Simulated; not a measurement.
`[CH2]1C[S][AlH]1`. Total charge 0; spin multiplicity 1.

```xyz
9

C     0.575   -0.613   -0.025
C    -0.805   -0.330    0.605
S    -1.348    1.379    0.094
Al    0.575    1.147   -0.870
H     0.557   -1.481   -0.688
H     1.343   -0.795    0.730
H    -0.780   -0.352    1.694
H    -1.570   -1.029    0.265
H     1.453    2.074   -1.805
```

**Question.** What are the harmonic wavenumbers in cm⁻¹ at PBE0-D4/def2-TZVP (finite differences of forces, unscaled)? (Best estimate.)

**Answer.** The program gave: 94, 390, 392, 503, 587, 601, 656, 716, 817, 969, 1061, 1068, 1221, 1234, 1426, 1474, 1937, 3075, 3086, 3122, 3145.

**Question.** Is this a minimum?

**Answer.** Yes, all 21 modes are real.

**Question.** Give the ideal-gas thermochemistry at 298.15 K and 1 bar (rigid rotor, harmonic oscillator; point group Cs, symmetry number 1).

**Answer.** Zero-point energy 164.9 kJ/mol; H(298) − E = 181.1 kJ/mol; entropy 306.7 J/(mol·K), of which translation 164.7, rotation 107.1, vibration 34.9; G(298) − E = 89.7 kJ/mol. Modes under 100 cm⁻¹ are hindered rotations or soft bends, so the harmonic entropy is rough.

Wall times of runs on this molecule (9 atoms): PBE0-D4/def2-TZVP relaxation, 27 s; PBE0-D4/def2-TZVP vibrational analysis, 3.3 min. They ran on 2 threads of AMD EPYC 7R13. The hosts were shared, so the times are rough. The program was a development build.
